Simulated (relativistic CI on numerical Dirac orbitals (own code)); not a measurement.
**One change at a time: Pa⁵⁵⁺**

Base calculation: Dirac-Coulomb-Breit CI, separate exchange-only KLI orbitals for each configuration, a model potential for QED, unscaled Slater integrals.

Configuration list (outside the closed core [Ar] 3d10): 4s2.4p6, 4s2.4p5.4d, 4s2.4p5.4f, 4s.4p6.4d, 4s.4p6.4f, 4p6.4d.4f, 4s2.4p5.5s, 4s2.4p5.5p, 4s2.4p5.5d, 4s.4p6.5s, 4s2.4p5.5f, 4s.4p6.5p, 4s2.4p5.5g, 4s.4p6.5d, 4p6.4f.5s, 4s2.4p5.6s, 4s.4p6.5f, 4s2.4p5.6p, 4s.4p6.5g, 4s2.4p5.6d, 4s2.4p5.6f, 4p6.4d2, 4p5.4d3, 4p5.4d2.4f, 4p5.4d2.5s, 4p5.4d2.5p, 4p6.4f2, 4p5.4d.4f2, 4p5.4f3, 4p5.4f2.5s, 4p5.4f2.5p, 4p6.4d.5s, 4p5.4d.4f.5s, 4p5.4d.5s2, 4p5.4d.5s.5p. Double excitations out of closed p, d and f shells are left out; levels of such configurations are missing from the list, as are those of other unlisted configurations, and high levels can miss mixing partners. These lack a partner that the ground configuration has and come out too high: 4s2.4p5.5d, 4s2.4p5.5f, 4s2.4p5.5g, 4s2.4p5.6s, 4s2.4p5.6p.

Variants: (1) QED terms removed; (2) only the first 3 configurations. Shifts of the energy above 4s2.4p6 1S_0, in eV, for the lowest level and the first level of each name with at least 55 % of one term (blank where a level changes its place among those of its configuration and J or its character, or is not in the variant):

```tsv
Level	Base	Δ(1)	Δ(2)
4s2.4p6 1S_0	0.000	0.000	0.000
4s2.4p5.4d 3P°_0	210.111	+0.619	-0.223
4s2.4p5.4d 3P°_1	217.755	+0.615	-0.218
4s2.4p5.4d 3F°_3	220.361	+0.620	+0.034
4s2.4p5.4d 3F°_4	273.288	+0.491	+0.184
4s2.4p5.4d 3D°_3	284.110	+0.490	-0.190
4s2.4p5.4d 3F°_2	501.057	+0.504	+0.251
4s2.4p5.4f 3D_1	530.822	+0.674	+2.544
4s2.4p5.4f 3D_2	538.805	+0.645	+1.429
4s2.4p5.4f 3G_4	540.040	+0.621	-0.115
4s2.4p5.4f 3G_5	553.878	+0.563	-0.084
4s2.4p5.4f 3F_4	563.277	+0.563	-0.186
4s2.4p5.4f 1D_2	564.688	+0.578	+0.242
4s.4p6.4d 3D_1	671.522	+3.324
```

At this charge energies of transitions that change n are usually good to better than 1 %, and those within a shell (Δn = 0) to a few per cent.

Ionisation energy from the two ground configurations alone: base 3487.19 eV. The NIST ASD value (theoretical) is 3488 eV.

LS names give the leading component of a level, which can be under half, so a name can repeat, a term be missing and a line seem to break the LS rules.

Cost: 3 timed runs behind this took 0.18 to 4.8 s of wall time each, on one thread of Intel Xeon 6975P-C (Granite Rapids). The hosts were shared with other jobs, which can slow a run.
